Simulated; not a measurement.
Input (HSE06/def2-TZVPD):

Input:
```yaml
crystal:
  periodic: [false, false, false]
  atoms:
    - {symbol: V, position_ang: [0.04273859, -0.00790214, -0.00722984]}
    - {symbol: F, position_ang: [1.73391132, -0.32059119, -0.29331565]}
    - {symbol: F, position_ang: [-0.80470041, -0.40849445, 1.47945591]}
    - {symbol: F, position_ang: [-1.03843175, 0.74927999, -1.16766401]}
basis:
  gaussian:
    orbitals: def2-TZVPD
hamiltonian:
  xc: {name: HSE06}
magnetization: {spin_polarized: true, initial_magnetization: 2}
output: {forces: true}
```

End of the output:

```
integrals: 0.11 GiB planned
1098 factors; their error is unknown
integrals: 0.14 GiB planned
61 factors; integrals over basis functions are off by at most 8.3e-5 eV
mean field: 1.08 GiB planned
mean field evaluation 1: about -33827.6354 eV, gradient 4.0e1 eV
mean field evaluation 2: about -33784.5529 eV, gradient 1.4e2 eV
mean field evaluation 4: about -33832.1390 eV, gradient 5.7e0 eV
mean field evaluation 8: about -33832.2563 eV, gradient 1.4e-1 eV
mean field evaluation 16: about -33832.4048 eV, gradient 2.7e-4 eV
mean field evaluation 32: about -33832.2003 eV, gradient 4.4e0 eV
mean field -33832.40476703 eV, -1243.3179427607 hartree, gradient 2.0e-6 eV, S^2 2.009033; 4 other end points of the search recorded, 0 dependent functions left out
the calculation of the forces begins
reference -33832.40482926 eV, -1243.3179450478 hartree; 26, 24 occupied and 142, 144 virtual orbitals, 1098 factors
Total energy: -33832.40482926 eV, -1243.3179450478 hartree
Atom 0 at     0.042739    -0.007902    -0.007230 Å, force    -0.034532     0.006385     0.005842 eV/Å
Atom 1 at     1.733911    -0.320591    -0.293316 Å, force    -0.229043     0.042349     0.038746 eV/Å
Atom 2 at    -0.804700    -0.408494     1.479456 Å, force     0.116708     0.050330    -0.193080 eV/Å
Atom 3 at    -1.038432     0.749280    -1.167664 Å, force     0.146867    -0.099064     0.148493 eV/Å
Dipole moment:     0.143505    -0.026533    -0.024276 e Å
```

The spin state was set by rule; other spins were not relaxed.
